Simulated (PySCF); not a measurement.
C₂H₄NO, doublet (typed; the unrestricted solution is spin-contaminated), at a GFN2-xTB geometry, atoms displaced at random by about 0.03 Å a coordinate.

PySCF was given this input:
```python
from pyscf import gto, scf

mol = gto.Mole()
mol.atom = '''
    C    -1.500776   -0.258106   -0.010522
    N    -0.283040   -0.127190   -0.706756
    C     0.871030   -0.018725   -0.158075
    O     1.229843    0.591649    0.802800
    H    -2.298329    0.178807   -0.627914
    H    -1.768613   -1.342180    0.168474
    H    -1.377511    0.273592    0.985087
    H     1.633409   -0.583879   -0.854053
'''
mol.basis = 'sto-3g'
mol.charge = 0
mol.spin = 1
mol.verbose = 4
mol.build()

mf = scf.UHF(mol)
mf.kernel()
g = mf.nuc_grad_method()
grad = g.kernel()
```

Problem. Estimate the number of basis functions that HF/STO-3G, gradient run with PySCF returns for this input.

Solution. 24

Problem. Give the total energy at the level HF/STO-3G, gradient.

Solution. -204.6212 Eh

Problem. Predict the nuclear repulsion energy from HF/STO-3G, gradient.

Solution. 113.9849 Eh

Problem. Estimate the HOMO energy that HF/STO-3G, gradient returns for this input.

Solution. -8.60 eV

Problem. Estimate the Mulliken (on the basis functions themselves) charges in atom order that HF/STO-3G, gradient returns for this input.

Solution. C1 -0.08, N2 -0.22, C3 0.21, O4 -0.18, H5 0.08, H6 0.08, H7 0.06, H8 0.04

Problem. Predict the dipole moment from HF/STO-3G, gradient.

Solution. 1.37 D

These values belong to the state on which the SCF converged, which isn't shown to be the lowest.
